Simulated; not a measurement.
Isolated molecules relaxed with PBE0-D4/def2-TZVP; ΔE leaves out vibrations. CBS: MP2 limit from def2 TZ/QZ plus the TZ coupled-cluster correction, frozen cores. This one scheme is used for every species. Functionals use def2-TZVPP. One conformer a species, not always the lowest. Close contacts that the SMILES don't draw, and that count in the energies: Al···Cl 2.46 Å in `Cl[CH2][AlH][Cl]`.

Reaction (formal exchange of groups at a C–Al bond): `Cl[CH2][AlH][Cl]` + `CCCCl` → `ClCCCCCl` + `[AlH2][Cl]`

```json
{"level": "r2SCANh-D4", "ΔE (eV)": "0.48"}
{"level": "MP2/CBS(def2)", "ΔE (eV)": "0.40"}
```

**Question.** What does CCSD(T)/CBS give? (Best estimate.)

**Answer.** Computed: +0.39 eV. The listed levels differ from it by 0.09, 0.01 eV.

**Question.** What do rigid-rotor, harmonic-oscillator terms from PBE0-D4/def2-TZVP frequencies (298.15 K, 1 bar) make of the CCSD(T)/CBS value? (Best estimate.)

**Answer.** Computed: ΔZPE = -0.04 eV, ΔH = +0.35 eV, ΔS = -14 J/(mol·K), ΔG = +0.39 eV. Modes under 50 cm⁻¹ make the entropy rough.

Largest T1 diagnostic among the species: 0.010.

At CCSD(T), def2-SVP lies −0.14 eV from the extrapolated value and def2-TZVPP −0.01 eV. From r2SCAN to r2SCAN0 (25 % exact exchange), in def2-TZVPP and without D4, ΔE moves by −0.04 eV.

CCSD(T)/CBS has its own doubt, a few kJ/mol and more with outer-core shells, so smaller differences from it don't rank the levels.

Wall-clock times of runs on species here (4 to 14 atoms): CCSD(T)/def2-SVP single point (4 runs), 0.2 to 5 s each on 2 to 4 threads, plus one NVIDIA H100 GPU for one of the runs; PBE0-D4/def2-TZVP vibrational analysis (4 runs), 2.9 s to 3.3 min each on 2 to 4 threads, plus one NVIDIA H100 GPU for one of the runs. They ran on AMD EPYC 7R13 or Arm Neoverse V1. The hosts and some GPUs were shared, so the times are rough. The program was a development build.
